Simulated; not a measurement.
`C=C[SiH](F)OC` and `CO[SiH](N)F` differ in one atom or group.

PBE0-D4/def2-TZVP geometries, multiplicity 1. Each molecule was computed in one conformer, which needn't be the lowest.

```
                                          property  `C=C[SiH](F)OC`
             LUMO energy (ωB97M-V/def2-TZVPP) / eV             1.28
size of the dipole moment (ωB97M-V/def2-TZVPP) / D             2.03
             HOMO–LUMO gap (B3LYP/def2-TZVPP) / eV             7.00
               HOMO–LUMO gap (PBE/def2-TZVPP) / eV             5.07
                HOMO energy (PBE0/def2-TZVPP) / eV            -8.27
                 LUMO energy (PBE/def2-TZVPP) / eV            -1.82
```

What does the change do to each property? (An estimate is asked.)

The program gave:
| property | `CO[SiH](N)F` | shift |
| --- | --- | --- |
| LUMO energy (ωB97M-V/def2-TZVPP) / eV | 2.39 | 1.11 |
| size of the dipole moment (ωB97M-V/def2-TZVPP) / D | 0.81 | -1.22 |
| HOMO–LUMO gap (B3LYP/def2-TZVPP) / eV | 8.29 | 1.29 |
| HOMO–LUMO gap (PBE/def2-TZVPP) / eV | 6.56 | 1.49 |
| HOMO energy (PBE0/def2-TZVPP) / eV | -7.92 | 0.35 |
| LUMO energy (PBE/def2-TZVPP) / eV | 0.15 | 1.97 |

With PBE0 the HOMO rises by 0.35 eV and the LUMO rises by 1.81 eV, so the gap widens by about 1.46 eV. PBE moves the HOMO by 0.49 eV and ωB97M-V by 0.18 eV. Dipoles are sizes alone; their direction can turn.

B3LYP here is the variant with VWN-RPA as its local correlation; programs differ in this.

Positive LUMOs are unbound, so they and the gaps depend on the basis.

Wall times of runs on species here (11 atoms): B97M-V/def2-TZVPP single point, 4.2 s; PBE0-D4/def2-TZVP vibrational analysis, 87 s. They ran on 4 threads (processor not recorded). The program was a development build.
